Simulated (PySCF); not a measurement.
Isomers of C5H15NOSi2, mass 161.069 u with the commonest isotopes. The calculation used PBE0/pcSseg-1 in PySCF (dipole) on a GFN2-xTB geometry, gas phase. One conformer each, none proved a minimum here; rigid rotors.

Problem. Order these by dipole moment, largest first.
A. `[CH3:1][O:2][Si@H:3]([NH:4][SiH3:5])[CH:6]1[CH2:7][CH2:8][CH2:9]1` with C1–O2–Si3–N4 62°, O2–Si3–N4–Si5 -167°, O2–Si3–C6–C7 -154°, Si3–C6–C7–C8 103°, C6–C7–C8–C9 13°, C7–C8–C9–C6 -13°, Si3–C6–C9–C8 -103°
B. `[CH3:1][CH:2]([CH3:3])[O:4][Si@H:5]1[CH2:6][Si@H:7]([NH2:8])[CH2:9]1` with C1–C2–O4–Si5 -64°, C2–O4–Si5–C6 85°, C6–Si7–N8–H 64° and -161°
C. `[CH2:1]=[CH:2][N:3]([SiH3:4])[SiH2:5][O:6][CH:7]([CH3:8])[CH3:9]` with C1–C2–N3–Si4 -7°, C2–N3–Si5–O6 -168°, N3–Si5–O6–C7 -167°, Si5–O6–C7–C8 -165°
D. `[CH3:1][NH:2][Si@@:3]1([CH2:4][SiH3:5])[CH2:6][CH2:7][CH2:8][O:9]1` with C1–N2–Si3–C4 -39°, N2–Si3–C4–Si5 178°, N2–Si3–C6–C7 132°, Si3–C6–C7–C8 -34°, C6–C7–C8–O9 38°, C7–C8–O9–Si3 -22°
E. `[CH3:1][C:2](=[O:3])[N:4]([CH3:5])[CH2:6][CH:7]([SiH3:8])[SiH3:9]` with C1–C2–N4–C5 3°, C2–N4–C6–C7 -68°, N4–C6–C7–Si8 -49°
F. `[CH3:1][N:2]([CH3:3])[Si@@:4]1([CH3:5])[CH2:6][CH2:7][SiH2:8][O:9]1` with C1–N2–Si4–C5 161°, N2–Si4–C6–C7 140°, Si4–C6–C7–Si8 -31°, C6–C7–Si8–O9 23°, C7–Si8–O9–Si4 -4°

Solution. E (5.03 D), C (2.43 D), F (1.64 D), A (1.37 D), D (1.24 D), B (0.95 D).

Problem. Order these by rotational constant B, smallest first.
A. `[CH2:1]=[CH:2][N:3]([SiH3:4])[SiH2:5][O:6][CH:7]([CH3:8])[CH3:9]` with C1–C2–N3–Si4 -7°, C2–N3–Si5–O6 -168°, N3–Si5–O6–C7 -167°, Si5–O6–C7–C8 -165°
B. `[CH3:1][NH:2][Si@@:3]1([CH2:4][SiH3:5])[CH2:6][CH2:7][CH2:8][O:9]1` with C1–N2–Si3–C4 -39°, N2–Si3–C4–Si5 178°, N2–Si3–C6–C7 132°, Si3–C6–C7–C8 -34°, C6–C7–C8–O9 38°, C7–C8–O9–Si3 -22°
C. `[CH3:1][O:2][Si@H:3]([NH:4][SiH3:5])[CH:6]1[CH2:7][CH2:8][CH2:9]1` with C1–O2–Si3–N4 62°, O2–Si3–N4–Si5 -167°, O2–Si3–C6–C7 -154°, Si3–C6–C7–C8 103°, C6–C7–C8–C9 13°, C7–C8–C9–C6 -13°, Si3–C6–C9–C8 -103°
D. `[CH3:1][N:2]([CH3:3])[Si@@:4]1([CH3:5])[CH2:6][CH2:7][SiH2:8][O:9]1` with C1–N2–Si4–C5 161°, N2–Si4–C6–C7 140°, Si4–C6–C7–Si8 -31°, C6–C7–Si8–O9 23°, C7–Si8–O9–Si4 -4°
E. `[CH3:1][CH:2]([CH3:3])[O:4][Si@H:5]1[CH2:6][Si@H:7]([NH2:8])[CH2:9]1` with C1–C2–O4–Si5 -64°, C2–O4–Si5–C6 85°, C6–Si7–N8–H 64° and -161°

Solution. E (541.7 MHz), A (594.5 MHz), D (848.0 MHz), C (970.2 MHz), B (999.8 MHz).

Problem. Order these by radius of gyration √(Σ m r²/M), smallest first.
A. `[CH3:1][NH:2][Si@@:3]1([CH2:4][SiH3:5])[CH2:6][CH2:7][CH2:8][O:9]1` with C1–N2–Si3–C4 -39°, N2–Si3–C4–Si5 178°, N2–Si3–C6–C7 132°, Si3–C6–C7–C8 -34°, C6–C7–C8–O9 38°, C7–C8–O9–Si3 -22°
B. `[CH3:1][CH:2]([CH3:3])[O:4][Si@H:5]1[CH2:6][Si@H:7]([NH2:8])[CH2:9]1` with C1–C2–O4–Si5 -64°, C2–O4–Si5–C6 85°, C6–Si7–N8–H 64° and -161°
C. `[CH3:1][O:2][Si@H:3]([NH:4][SiH3:5])[CH:6]1[CH2:7][CH2:8][CH2:9]1` with C1–O2–Si3–N4 62°, O2–Si3–N4–Si5 -167°, O2–Si3–C6–C7 -154°, Si3–C6–C7–C8 103°, C6–C7–C8–C9 13°, C7–C8–C9–C6 -13°, Si3–C6–C9–C8 -103°
D. `[CH3:1][N:2]([CH3:3])[Si@@:4]1([CH3:5])[CH2:6][CH2:7][SiH2:8][O:9]1` with C1–N2–Si4–C5 161°, N2–Si4–C6–C7 140°, Si4–C6–C7–Si8 -31°, C6–C7–Si8–O9 23°, C7–Si8–O9–Si4 -4°

Solution. D (2.183 Å), A (2.255 Å), C (2.364 Å), B (2.551 Å).

```
                    SMILES  point group  Ia (u·Å²)  Ib (u·Å²)  Ic (u·Å²)      κ  μa (D)  μb (D)  μc (D)
 CN(C)[Si@@]1(C)CC[SiH2]O1           C1     271.04     595.94     668.70  -0.83    0.39    0.65    1.46
   CN[Si@@]1(C[SiH3])CCCO1           C1     397.04     505.49     735.38   0.07    0.95    0.50    0.62
   CO[Si@H](N[SiH3])C1CCC1           C1     424.94     520.90     854.79   0.27    0.33    0.28    1.30
 CC(C)O[Si@H]1C[Si@H](N)C1           C1     163.50     932.90     999.72  -0.97    0.39    0.86    0.10
CC(=O)N(C)CC([SiH3])[SiH3]           C1     355.54     506.18     682.72  -0.24    3.64    3.33    1.01
  C=CN([SiH3])[SiH2]OC(C)C           C1     212.23     850.15    1025.44  -0.89    2.37    0.36    0.37
```

Timing: 6 timed runs behind this (PBE0/pcSseg-1 NMR shielding; inputs of 24 atoms) took 66 s to 3.6 min of wall time each (median 69 s), on one thread of various Arm Neoverse and Intel Xeon processors. The hosts were shared with other jobs, which can slow a run.
